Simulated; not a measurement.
Task: The mean radii <r> (bohr) of the occupied orbitals of an atom or ion are listed with their occupations. Method: Dirac Kohn-Sham, PBE, spin-unpolarised, spherical densities, finite nucleus; Fermi nuclear charge, rms radius of each element as measured or else 0.836 A^(1/3) + 0.57 fm; computed with a radial shooting solver on a logarithmic mesh with Libxc functionals.

orbital      occ.      <r>
1s1/2           2  0.01411
2s1/2           2  0.05837
2p1/2           2  0.04736
2p3/2           4  0.05726
3s1/2           2   0.1496
3p1/2           2   0.1404
3p3/2           4   0.1570
3d3/2           4   0.1352
3d5/2           6   0.1401
4s1/2           2   0.2965
4p1/2    0.333333   0.2909
4p3/2    0.666667   0.3145
4d3/2         0.4   0.2997
4d5/2         0.6   0.3061

Name the element and its charge. Open shells, if any, are shared by 2j + 1.

Result: Z = 90, thorium, charge +58: Th58+ in [Ar] 3d10 4s2 4p1 4d1. The 1s radius gives Z: for a bare nucleus <r> = (2 gamma + 1)/(2Z) with gamma = sqrt(1 - (Z/c)^2), 0.01393 bohr for Z = 90, and screening makes it slightly larger (0.01411 here). The occupations add up to 32, and the charge is Z minus that.

The run behind this needed 0.11 s on one thread (processor not recorded).
